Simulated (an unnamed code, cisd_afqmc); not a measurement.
System: CH3O, charge 0, doublet.
wB97X-D3(BJ)/def2-SVP geometry:
```
C
O 1 1.2142
H 1 1.1178 2 122.08
H 1 1.1178 3 115.21 2 171.10
H 1 1.8530 3 86.63 4 84.67
```
Charge 0, spin multiplicity 2.

Total energies in cc-pVDZ, 13 correlated electrons, 2 frozen orbitals. UHF or UKS for unpaired electrons; spin-orbit terms are left out. Correlated methods leave the cores frozen. No relativity. The Monte Carlo rows (phaseless AFQMC, CISD trial, step 0.005/hartree) carry one-sigma bars that omit the constraint's bias. Outlying blocks are dropped, and bars are widened where a walk drifts. Over all cases where full CI ran beside it in this data, AFQMC minus full CI had a median of +0.1 mEh and passed +0.4 mEh in a tenth of the cases. The UHF reference of CH3O (saddle point or complex, doublet) is spin-contaminated (<S^2> up to 0.17 over the pure value in the sets run).

| method | program | energy (Eh) | minus AFQMC/CISD (mEh) |
|---|---|---|---|
| HF | unnamed code | -114.36532 | 344.6 ± 0.3 |
| MP2 | unnamed code | -114.66824 | 41.7 ± 0.3 |
| CCSD | unnamed code | -114.69825 | 11.7 ± 0.3 |
| CCSD(T) | unnamed code | -114.70796 | 2.0 ± 0.3 |
| AFQMC/CISD | cisd_afqmc | -114.7099 ± 0.0003 | 0.0 |

The unnamed code is an electronic-structure program.
